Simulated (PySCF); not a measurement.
Isomers of C7H7N, one GFN2-xTB conformer each. Single-point energies are computed at PBE0/pcSseg-1 (PySCF, gas phase, no added dispersion term), electronic only.

Question: Rank them by PBE0/pcSseg-1 energy, lowest first (kJ/mol).
A. `[CH2:1]=[CH:2][c:3]1[cH:4][cH:5][n:6][cH:7][cH:8]1` with C1–C2–C3–C4 0°
B. `[CH2:1]=[CH:2][c:3]1[cH:4][cH:5][cH:6][cH:7][n:8]1` with C1–C2–C3–C4 180°
C. `[CH2:1]=[CH:2]/[CH:3]=[C:4](/[C:5]#[N:6])[CH:7]=[CH2:8]` with C1–C2–C3–C4 180°, C3–C4–C7–C8 180°
D. `[CH2:1]=[N:2]/[CH:3]=[C:4]1\[CH:5]=[CH:6][C:7]1=[CH2:8]` with C1–N2–C3–C4 180°

Answer: B (0.0), A (9.6), C (148.0), D (271.5).

As drawn, the lowest has an aromatic ring, which the highest lacks; the highest has a four-membered ring and a C=N bond, which the lowest lacks. Neighbours about 10 kJ/mol apart or less (C=Cc1ccccn1 and C=Cc1ccncc1) can change places with a better method, another conformer or zero-point energy. GFN2-xTB itself gives, in the same order: 0.0, 2.5, 200.9, 249.2. Both levels put the same isomer lowest; measured from each level's own lowest isomer, the values differ by up to 52.9 kJ/mol (C=C/C=C(/C#N)C=C: 200.9 against 148.0).

Q: Which frontier levels, dipoles and rotational constants go with these structures?

A: 
```json
{"SMILES": "C=Cc1ccccn1", "HOMO (eV, PBE0/pcSseg-1)": "-6.86", "LUMO (eV)": "-1.32", "dipole (D)": "1.82", "A, B, C (MHz)": "5380, 1656, 1266"}
{"SMILES": "C=Cc1ccncc1", "HOMO (eV, PBE0/pcSseg-1)": "-7.32", "LUMO (eV)": "-1.59", "dipole (D)": "2.50", "A, B, C (MHz)": "5513, 1568, 1221"}
{"SMILES": "C=C/C=C(/C#N)C=C", "HOMO (eV, PBE0/pcSseg-1)": "-6.93", "LUMO (eV)": "-2.34", "dipole (D)": "4.37", "A, B, C (MHz)": "3568, 1277, 940.2"}
{"SMILES": "C=N/C=C1\\C=CC1=C", "HOMO (eV, PBE0/pcSseg-1)": "-6.56", "LUMO (eV)": "-1.47", "dipole (D)": "0.69", "A, B, C (MHz)": "5277, 1247, 1009"}
```

Q: As an exercise, what shares would exp(−E/RT) give at 2000 K from these electronic energies alone (no entropy, no degeneracies)?

A: RT = 16.629 kJ/mol: C=Cc1ccccn1 64.0 %, C=Cc1ccncc1 36.0 %, C=C/C=C(/C#N)C=C under 0.1 %, C=N/C=C1\C=CC1=C under 0.1 %.

Time and hardware: 4 timed runs behind this (PBE0/pcSseg-1 NMR shielding; inputs of 15 atoms) took 15 to 32 s of wall time each, on one thread (processor not recorded).
